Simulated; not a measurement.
Input (PBE/def2-TZVPD):

Input:
```yaml
crystal:
  periodic: [false, false, false]
  atoms:
    - {symbol: Si, position_ang: [-0.36500329, -0.33486679, -0.05555181]}
    - {symbol: O, position_ang: [-1.47066482, -1.34923935, -0.22382837]}
    - {symbol: Cl, position_ang: [-0.40165457, 1.56710758, -0.72588034]}
    - {symbol: Cl, position_ang: [1.39432308, -0.65639877, 0.87695989]}
basis:
  gaussian:
    orbitals: def2-TZVPD
hamiltonian:
  xc: {name: PBE}
total_charge: 1
magnetization: {spin_polarized: true, initial_magnetization: 1}
```

End of the output:

```
integrals: 0.11 GiB planned
1019 factors; their error is unknown
mean field: 0.81 GiB planned
mean field evaluation 1: about -34927.6425 eV, gradient 7.2e1 eV
mean field evaluation 2: about -34690.0755 eV, gradient 1.5e2 eV
mean field evaluation 4: about -34943.2269 eV, gradient 3.0e1 eV
mean field evaluation 8: about -34947.6830 eV, gradient 1.1e0 eV
mean field evaluation 16: about -34947.6792 eV, gradient 7.5e-4 eV
mean field evaluation 32: about -34946.1050 eV, gradient 1.8e-5 eV
mean field evaluation 64: about -34946.5071 eV, gradient 1.6e0 eV
mean field evaluation 96: about -34947.2235 eV, gradient 6.8e0 eV
mean field -34947.67920425 eV, -1284.3035223683 hartree, gradient 2.4e-5 eV, S^2 0.754045; 11 other end points of the search recorded, 0 dependent functions left out
reference -34947.67925772 eV, -1284.3035243335 hartree; 28, 27 occupied and 147, 148 virtual orbitals, 1019 factors
Total energy: -34947.67925772 eV, -1284.3035243335 hartree
```

This state (charge 1, doublet) is run at the relaxed geometry of the species with charge 0 and multiplicity 1.
